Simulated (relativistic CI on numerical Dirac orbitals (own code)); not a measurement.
# One change at a time: Bh XXXV

Base calculation: Dirac-Coulomb-Breit CI, separate exchange-only KLI orbitals for each configuration, a model potential for QED, unscaled Slater integrals.

Configurations in the expansion (outside the closed core [Kr] 4d10 4f14): 5s2 5p6 5d5, 5s2 5p6 5d4 5f, 5s2 5p5 5d6, 5s2 5p6 5d3 5f 6s, 5s2 5p6 5d4 6p, 5s2 5p6 5d3 6s 6p, 5s2 5p6 5d3 6s2, 5s2 5p6 5d2 5f 6s2, 5s2 5p6 5d2 6s2 6p, 5p6 5d7, 5p5 5d8. Double excitations out of closed p, d and f shells are left out; levels of such configurations are missing from the list, as are those of other unlisted configurations, and high levels can miss mixing partners.

The lowest level and the first level of each name with at least 55 % of one term (blank where a level has no safe partner in the second run):

| Level | Base (cm⁻¹) | Shift (cm⁻¹) |
| --- | --- | --- |
| 5s2 5p6 5d5 2D_5/2 | 0 | 0 |
| 5s2 5p6 5d5 2D_3/2 | 314112 | -461 |
| 5s2 5p6 5d5 4G_9/2 | 459331 | -887 |
| 5s2 5p6 5d5 4D_1/2 | 468371 | -891 |
| 5s2 5p6 5d5 2I_13/2 | 471446 | -889 |
| 5s2 5p6 5d5 2G_7/2 | 498472 | -889 |
| 5s2 5p6 5d5 4F_5/2 | 500278 | -888 |
| 5s2 5p6 5d5 2P_3/2 | 577654 | -886 |
| 5s2 5p5 5d6 4H°_13/2 | 1635573 | +2028 |
| 5s2 5p5 5d6 4I°_15/2 | 1666660 | +2038 |

At this charge energies of transitions that change n are usually good to better than 1 %, and those within a shell (Δn = 0) to a few per cent. Terms inside the open d or f shell come out 10 to 20 % too wide with unscaled integrals.

One thing was changed in a second run, which moved the levels as shown. Which?
A. QED terms removed
B. configuration mixing switched off
C. Breit term removed

A. QED terms removed. QED shifts follow the density of s (and p1/2) electrons at the nucleus, so configurations move by their count of such electrons; where none moves, the smaller shifts of p3/2 electrons and of j = l + 1/2 against j = l − 1/2 set the pattern.

LS names give the leading component of a level, which can be under half, so a name can repeat, a term be missing and a line seem to break the LS rules.

Cost: of two timed runs behind this, the shorter took 1.8 s of wall time and the longer 2.2 s, on one thread of Arm Neoverse N1. The hosts were shared with other jobs.
